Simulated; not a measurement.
Consider the ligand exchange at a B–O bond: `COBO` + CH₃SH → `CSBO` + CH₃OH.

Program: an electronic-structure code. Geometries: PBE0-D4/def2-TZVP. ΔE: electronic, gas phase. CCSD(T)/CBS is the MP2 limit (def2-TZVPP, def2-QZVPP) plus CCSD(T) − MP2 in def2-TZVPP, frozen cores. This one scheme is used for every species. DFT in def2-TZVPP. One conformer a species, not always the lowest.

Task: Is it downhill or uphill in electronic energy at CCSD(T)/CBS, and by how much? (Best estimate.)

Result: the program gave: Uphill: ΔE = +66.9 kJ/mol.

Task: What do these levels give: LDA (SPW92), PBE-D4, CAM-B3LYP-D4, ωB97X-V, r2SCAN, r2SCAN0, BHLYP, RPA@PBE/def2-TZVPP, CCSD(T)/def2-SVP, HF/def2-TZVPP, SCS-MP2/def2-QZVPP, CCSD/CBS(def2)? (An estimate is asked.)

Result: The calculation gave: LDA (SPW92) 66.2, PBE-D4 58.6, CAM-B3LYP-D4 76.4, ωB97X-V 69.1, r2SCAN 65.7, r2SCAN0 67.7, BHLYP 78.1, RPA@PBE/def2-TZVPP 69.3, CCSD(T)/def2-SVP 80.9, HF/def2-TZVPP 85.2, SCS-MP2/def2-QZVPP 69.2, CCSD/CBS(def2) 70.0 kJ/mol.

Task: What do rigid-rotor, harmonic-oscillator terms from PBE0-D4/def2-TZVP frequencies (298.15 K, 1 bar) make of the CCSD(T)/CBS value? (Best estimate.)

Result: Computed: ΔZPE = +3.5 kJ/mol, ΔH = +71.3 kJ/mol, ΔS = 7 J/(mol·K), ΔG = +69.1 kJ/mol. Modes under 50 cm⁻¹ make the entropy rough.

Largest T1 diagnostic among the species: 0.013.

From PBE to PBE0 (25 % exact exchange), in def2-TZVPP and without D4, ΔE moves by +3.1 kJ/mol. Leaving LDA and LC-ωPBE aside and taking each functional with its dispersion term where it has one, the values, not all of them listed here, spread over 20.6 kJ/mol, from revPBE-D4 to CAM-B3LYP-D4. LDA lies +6.1 kJ/mol from PBE without D4. In def2-TZVPP, CCSD(T) changes the Hartree–Fock value by −15.9 kJ/mol (the triples alone add −3.1 kJ/mol) and MP2 changes it by −19.3 kJ/mol.

Wall times of runs on species here (6 to 9 atoms): revPBE-D4/def2-TZVPP single point (4 runs), 0.3 to 1.8 s each; CCSD(T)/def2-SVP single point (4 runs), 0.2 to 2.4 s each; CAM-B3LYP-D4/def2-TZVPP single point (4 runs), 0.45 to 2.7 s each; wB97X-V/def2-TZVPP single point (4 runs), 0.9 to 7 s each; CCSD(T)/def2-TZVPP single point (4 runs), 1.4 to 57 s each; PBE0-D4/def2-TZVP vibrational analysis (4 runs), 7.5 s to 1.7 min each. They ran on 2 to 4 threads of Arm Neoverse V2 or Intel Xeon 6975P-C (where recorded). Some hosts were shared with other jobs. The program was a development build.
